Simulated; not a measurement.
`COC(F)C(F)F` from Hartree–Fock to CCSD(T)

```xyz
12

C     1.136    1.457    0.448
O     0.503    0.531   -0.415
C    -0.359   -0.314    0.213
F    -1.465    0.352    0.683
C    -0.802   -1.362   -0.799
F    -1.539   -2.302   -0.165
F    -1.566   -0.804   -1.755
H     1.652    0.937    1.264
H     1.865    1.997   -0.153
H     0.414    2.162    0.866
H     0.098   -0.811    1.082
H     0.061   -1.843   -1.269
```

Total charge 0; spin multiplicity 1. Geometry: relaxed with PBE0-D4/def2-TZVP. It is one conformer, not always the lowest. Frozen core, restricted reference. CBS rows extrapolate triple and quadruple zeta; past MP2 they add the triple-zeta difference.

```csv
basis,HF (Eh),MP2 corr.
def2-SVP,-489.29392,-1.13835
def2-TZVPP,-489.89297,-1.47776
def2-QZVPP,-489.91462,-1.60245
```

Q: Estimate the CCSD correlation energy and the (T) correction in each basis where they were run (hartree).

A: 
```tsv
basis	CCSD corr.	(T)
def2-SVP	-1.18281	-0.02631
def2-TZVPP	-1.50616	-0.05128
CBS(def2)	-1.72323	as TZ
```

Wall times of runs on this molecule (12 atoms): PBE0-D4/def2-SVP single point, 0.8 s; PBE0-D4/def2-QZVPP single point, 5.5 s; PBE0-D4/def2-TZVP relaxation, 22 s; CCSD(T)/def2-TZVPP single point, 5.7 min. They ran on 8 threads of Arm Neoverse V2. The hosts were shared with other jobs. The program was a development build.
